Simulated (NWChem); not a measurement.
System: C₂H₆BF₃O; SMILES of its parts COC.FB(F)F

NWChem printed, in part:

```
             Northwest Computational Chemistry Package (NWChem) 7.3.0
             --------------------------------------------------------

 CS  symmetry detected

                             Geometry "geometry" -> ""
                             -------------------------

 Output coordinates in angstroms (scale by  1.889725989 to convert to a.u.)

  No.       Tag          Charge          X              Y              Z
 ---- ---------------- ---------- -------------- -------------- --------------
    1 B                    5.0000     0.01998776     0.84278974     0.00000000
    2 F                    9.0000     1.37742177     0.84721083     0.00000000
    3 F                    9.0000    -0.55857120     1.26141041     1.14794500
    4 F                    9.0000    -0.55857120     1.26141041    -1.14794500
    5 C                    6.0000    -0.00739078    -1.50370479     1.19814000
    6 O                    8.0000    -0.34484263    -0.81278889     0.00000000
    7 C                    6.0000    -0.00739078    -1.50370479    -1.19814000
    8 H                    1.0000     1.08143473    -1.65818076     1.25700400
    9 H                    1.0000    -0.34410155    -0.87244922     2.02672900
   10 H                    1.0000    -0.53484457    -2.46810253     1.21432100
   11 H                    1.0000    -0.53484457    -2.46810253    -1.21432100
   12 H                    1.0000     1.08143473    -1.65818076    -1.25700400
   13 H                    1.0000    -0.34410155    -0.87244922    -2.02672900

 Effective nuclear repulsion energy (a.u.)     350.1013683188

      Symmetry information
      --------------------

 Group name             Cs
 Group number              2
 Group order               2
 No. of unique centers     8

                                 NWChem DFT Module
                                 -----------------

 Summary of "ao basis" -> "ao basis" (spherical)
 ------------------------------------------------------------------------------
       Tag                 Description            Shells   Functions and Types
 ---------------- ------------------------------  ------  ---------------------
 B                          def2-svp                 6       14   3s2p1d
 F                          def2-svp                 6       14   3s2p1d
 C                          def2-svp                 6       14   3s2p1d
 O                          def2-svp                 6       14   3s2p1d
 H                          def2-svp                 3        5   2s1p

      Symmetry analysis of basis
      --------------------------

        a'         73
        a"         55

            General Information
            -------------------
          SCF calculation type: DFT
          Wavefunction type:  closed shell.
          No. of atoms     :    13
          No. of electrons :    58
           Alpha electrons :    29
            Beta electrons :    29
          Charge           :     0
          Spin multiplicity:     1
          Use of symmetry is: on ; symmetry adaption is: on
          Maximum number of iterations: 150
          AO basis - number of functions:   128
                     number of shells:    60
          Convergence on energy requested:  1.00D-06
          Convergence on density requested:  1.00D-05
          Convergence on gradient requested:  5.00D-04

              XC Information
              --------------
                      r^2SCAN Method XC Functional
               r^2SCAN metaGGA Exchange Functional  1.000
                     r^2SCAN Correlation Potential  1.000

             Grid Information
             ----------------
          Grid used for XC integration:  medium
          Radial quadrature: Mura-Knowles
          Angular quadrature: Lebedev.
          Tag              B.-S. Rad. Rad. Pts. Rad. Cut. Ang. Pts.
          ---              ---------- --------- --------- ---------
          B                   0.85       49          10.0       434
          F                   0.50       49          11.0       434
          C                   0.70       49          10.0       434
          O                   0.60       49           7.0       434
          H                   0.35       45          11.0       434
          Grid pruning is: on
          Number of quadrature shells:   380
          Spatial weights used:  Erf1

      Superposition of Atomic Density Guess
      -------------------------------------

 Sum of atomic energies:        -475.31797774

      Non-variational initial energy
      ------------------------------

 Total energy =    -478.096483
 1-e energy   =   -1352.894212
 2-e energy   =     524.696361
 HOMO         =      -0.368502
 LUMO         =       0.097297

      Symmetry analysis of molecular orbitals - initial
      -------------------------------------------------

  Numbering of irreducible representations:

     1 a'          2 a"

  Orbital symmetries:

     1 a'          2 a"          3 a'          4 a'          5 a'
     6 a"          7 a'          8 a'          9 a'         10 a"
    11 a'         12 a"         13 a'         14 a'         15 a'
    16 a"         17 a'         18 a'         19 a"         20 a"
    21 a'         22 a"         23 a'         24 a'         25 a"
    26 a"         27 a'         28 a"         29 a'         30 a'
    31 a'         32 a"         33 a'         34 a'         35 a'
    36 a"         37 a"         38 a"         39 a'

     ---------------------------------------------
      Total Density - Mulliken Population Analysis
     ---------------------------------------------

    Atom       Charge   Shell Charges
 -----------   ------   -------------------------------------------------------
    1 B    5     4.00   1.99  0.60  0.03  0.96  0.16  0.25
    2 F    9     9.44   1.99  1.15  0.74  3.52  2.04  0.00
    3 F    9     9.43   1.99  1.15  0.74  3.52  2.03  0.00
    4 F    9     9.43   1.99  1.15  0.74  3.52  2.03  0.00
    5 C    6     5.86   1.99  0.93  0.21  1.84  0.86  0.04
    6 O    8     8.47   1.99  1.06  0.66  2.87  1.87  0.01
    7 C    6     5.86   1.99  0.93  0.21  1.84  0.86  0.04
    8 H    1     0.93   0.69  0.22  0.02
    9 H    1     0.91   0.69  0.20  0.02
   10 H    1     0.92   0.69  0.21  0.02
   11 H    1     0.92   0.69  0.21  0.02
   12 H    1     0.93   0.69  0.22  0.02
   13 H    1     0.91   0.69  0.20  0.02

   convergence    iter        energy       DeltaE   RMS-Dens  Diis-err
 ---------------- ----- ----------------- --------- --------- ---------
 d= 0,ls=0.0,diis     1   -478.8827391937 -8.29D+02  1.13D-02  1.19D+00
 d= 0,ls=0.0,diis     2   -478.8358853605  4.69D-02  5.98D-03  2.04D+00
 d= 0,ls=0.0,diis     3   -479.0088161560 -1.73D-01  9.46D-04  3.30D-02
 d= 0,ls=0.0,diis     4   -479.0103074391 -1.49D-03  4.66D-04  1.31D-02
 d= 0,ls=0.0,diis     5   -479.0114502010 -1.14D-03  1.24D-04  7.92D-04
  Resetting Diis
 d= 0,ls=0.0,diis     6   -479.0115173364 -6.71D-05  2.50D-05  1.78D-05
 d= 0,ls=0.0,diis     7   -479.0115193131 -1.98D-06  1.17D-05  1.23D-06
 d= 0,ls=0.0,diis     8   -479.0115192428  7.03D-08  6.29D-06  1.91D-06

         Total DFT energy =     -479.011519242770
      One electron energy =    -1357.787839088861
           Coulomb energy =      585.693542106736
    Exchange-Corr. energy =      -57.018590579461
 Nuclear repulsion energy =      350.101368318816

 Numeric. integr. density =       58.000022989416

                  Occupations of the irreducible representations
                  ----------------------------------------------

                     irrep           alpha         beta
                     --------     --------     --------
                     a'               18.0         18.0
                     a"               11.0         11.0

                       DFT Final Molecular Orbital Analysis
                       ------------------------------------

 Vector   27  Occ=2.000000D+00  E=-3.380460D-01  Symmetry=a"
              MO Center= -3.4D-01,  9.6D-01,  1.8D-13, r^2= 2.7D+00
   Bfn.  Coefficient  Atom+Function         Bfn.  Coefficient  Atom+Function
  ----- ------------  ---------------      ----- ------------  ---------------
    33      0.361411   3 F  py               47     -0.361411   4 F  py
    36     -0.254721   3 F  py               50      0.254721   4 F  py
    34     -0.224700   3 F  pz               48     -0.224700   4 F  pz
    20     -0.205359   2 F  pz               37      0.138348   3 F  pz
    51      0.138348   4 F  pz               23      0.137616   2 F  pz

 Vector   28  Occ=2.000000D+00  E=-3.157917D-01  Symmetry=a"
              MO Center=  9.9D-02,  1.1D+00,  1.4D-14, r^2= 2.2D+00
   Bfn.  Coefficient  Atom+Function         Bfn.  Coefficient  Atom+Function
  ----- ------------  ---------------      ----- ------------  ---------------
    20      0.405034   2 F  pz               32     -0.340199   3 F  px
    46      0.340199   4 F  px               23     -0.279833   2 F  pz
    35      0.235860   3 F  px               49     -0.235860   4 F  px
    34     -0.195375   3 F  pz               48     -0.195375   4 F  pz
    37      0.134830   3 F  pz               51      0.134830   4 F  pz

 Vector   29  Occ=2.000000D+00  E=-2.997125D-01  Symmetry=a'
              MO Center=  3.2D-02, -9.4D-01,  4.0D-15, r^2= 2.4D+00
   Bfn.  Coefficient  Atom+Function         Bfn.  Coefficient  Atom+Function
  ----- ------------  ---------------      ----- ------------  ---------------
    74      0.512554   6 O  px               77      0.382541   6 O  px
    19     -0.214119   2 F  py               99     -0.183053   8 H  s
   119     -0.183053  12 H  s                60     -0.146750   5 C  px
    88     -0.146750   7 C  px               22      0.144955   2 F  py
   109      0.138204  10 H  s               114      0.138204  11 H  s

[...]
```

Level: r2SCAN/def2-SVP. The geometry was optimised at PBE0/def2-SVP.

Reconstruct the input file.

One answer among several that fit: the input that was run:
```
start job
memory heap 200 mb stack 900 mb global 1100 mb
geometry units angstroms noautoz
  B      0.000033    -0.847267     0.000000
  F      1.357114    -0.878537     0.000000
  F     -0.586693    -1.254362     1.147945
  F     -0.586693    -1.254362    -1.147945
  C      0.019073     1.499310     1.198140
  O     -0.331979     0.815204     0.000000
  C      0.019073     1.499310    -1.198140
  H      1.110741     1.632219     1.257004
  H     -0.330058     0.874838     2.026729
  H     -0.489202     2.473952     1.214321
  H     -0.489202     2.473952    -1.214321
  H      1.110741     1.632219    -1.257004
  H     -0.330058     0.874838    -2.026729
end
basis spherical
  B library def2-svp
  F library def2-svp
  C library def2-svp
  O library def2-svp
  H library def2-svp
end
dft
  xc r2scan
  iterations 150
  mulliken
end
task dft energy
```
